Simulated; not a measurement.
Candidate structures and what became of them. [Sc(CH3)2]+. Multiplicity 1 throughout.

The numbers are results of PBE0-D3(BJ)/def2-TZVP, restricted, not measurements.

```
      start  first stationary point                                                                                              final structure  point group  ΔE (kcal/mol)
-  --------  ----------------------  -----------------------------------------------------------------------------------------------------------  -----------  -------------
A    linear                 minimum                                                                                       same bonds, bent, 105°           C2            0.0
B  bent 120    not proven a minimum  same bonds, bent, 106°; against A: another conformation, C–Sc–C–H torsions 0/59/120/180° against 38/81/159°           Cs            0.0
C  bent 150    not proven a minimum  same bonds, bent, 106°; against A: another conformation, C–Sc–C–H torsions 0/59/120/180° against 38/81/159°           Cs            0.0
D   bent 90    not proven a minimum  same bonds, bent, 106°; against A: another conformation, C–Sc–C–H torsions 0/59/120/180° against 38/81/159°           Cs            0.0
```

B, C and D keep the Cs symmetry of their starts and end on the same structure. Its lowest wavenumber comes out as 5i, 11i and 2i cm⁻¹ in the three runs, too small to tell a very flat minimum from a saddle point. ΔE is the electronic energy of the final structure above the lowest one found. Bonds are judged by distance (1.2 times the sum of covalent radii, 1.32 for bridging hydrogen, 1.5 where pieces are held stiffly; atoms across a flat four-ring of two O, N, S or halogen bridges, and doubly bridged s-block atoms, are not joined). A few starts can't show that the lowest structure is among them.
